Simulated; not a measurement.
The numbers below are computed, except where a source is named.
Species: Am+. Configuration: [Rn] 5f7 7s1 (the NIST ground configuration).

Code: a radial shooting solver on a logarithmic mesh with Libxc functionals. Model: scalar-relativistic Kohn-Sham, LDA (Slater exchange, Perdew-Wang correlation), spin-polarised, spherical densities, finite nucleus; open shells are filled with parallel spins first (spin-orbit coupling, left out, can overturn this in heavy ions); Fermi nuclear charge, rms radius 5.9048 fm.

Energy parts (hartree):
| part | energy |
|---|---|
| total | -30351.2498 |
| kinetic | 36126.4660 |
| electron-nucleus | -77228.8695 |
| Hartree | 11236.7650 |
| exchange-correlation | -485.6112 |

Orbitals (lengths in bohr, moments of r in powers of bohr; r(max) is where P^2 peaks):
| orbital | occ. | eigenvalue (hartree) | <r^4> | r(max) |
|---|---|---|---|---|
| 1s up | 1 | -4605.204 | 1.653e-07 | 0.007670 |
| 1s down | 1 | -4605.204 | 1.653e-07 | 0.007670 |
| 2s up | 1 | -872.0562 | 0.00002227 | 0.04599 |
| 2s down | 1 | -872.0546 | 0.00002227 | 0.04599 |
| 2p up | 3 | -717.0092 | 0.00002090 | 0.03963 |
| 2p down | 3 | -717.0078 | 0.00002090 | 0.03963 |
| 3s up | 1 | -222.5951 | 0.0007840 | 0.1304 |
| 3s down | 1 | -222.5692 | 0.0007839 | 0.1304 |
| 3p up | 3 | -179.8695 | 0.0009562 | 0.1339 |
| 3p down | 3 | -179.8427 | 0.0009561 | 0.1339 |
| 3d up | 5 | -144.4275 | 0.0007410 | 0.1096 |
| 3d down | 5 | -144.4059 | 0.0007408 | 0.1096 |
| 4s up | 1 | -57.86911 | 0.01559 | 0.2898 |
| 4s down | 1 | -57.84973 | 0.01559 | 0.2898 |
| 4p up | 3 | -43.91972 | 0.02197 | 0.3112 |
| 4p down | 3 | -43.90172 | 0.02196 | 0.3112 |
| 4d up | 5 | -30.46474 | 0.02732 | 0.3139 |
| 4d down | 5 | -30.44500 | 0.02728 | 0.3139 |
| 4f up | 7 | -16.42771 | 0.02984 | 0.2705 |
| 4f down | 7 | -16.40017 | 0.02972 | 0.2706 |
| 5s up | 1 | -13.20287 | 0.2696 | 0.5968 |
| 5s down | 1 | -13.11615 | 0.2671 | 0.5960 |
| 5p up | 3 | -8.81214 | 0.4497 | 0.6649 |
| 5p down | 3 | -8.70280 | 0.4449 | 0.6635 |
| 5d up | 5 | -4.35588 | 0.9057 | 0.7481 |
| 5d down | 5 | -4.22558 | 0.8986 | 0.7456 |
| 6s up | 1 | -2.14856 | 6.580 | 1.263 |
| 6s down | 1 | -2.01916 | 6.862 | 1.267 |
| 6p up | 3 | -1.11477 | 17.37 | 1.523 |
| 6p down | 3 | -1.01346 | 18.82 | 1.538 |
| 5f up | 7 | -0.37316 | 11.93 | 0.9598 |
| 7s up | 1 | -0.35709 | 319.2 | 3.204 |
| 7s down | 0 | -0.31122 | 386.5 | 3.287 |
| 5f down | 0 | -0.24476 | 18.79 | 0.9589 |

The highest occupied level is 7s up at -9.717 eV. The density falls to 0.001 e/bohr^3 at r = 4.49 bohr.

Time and hardware: the calculation behind this took 0.36 s of wall time on one thread (processor not recorded).
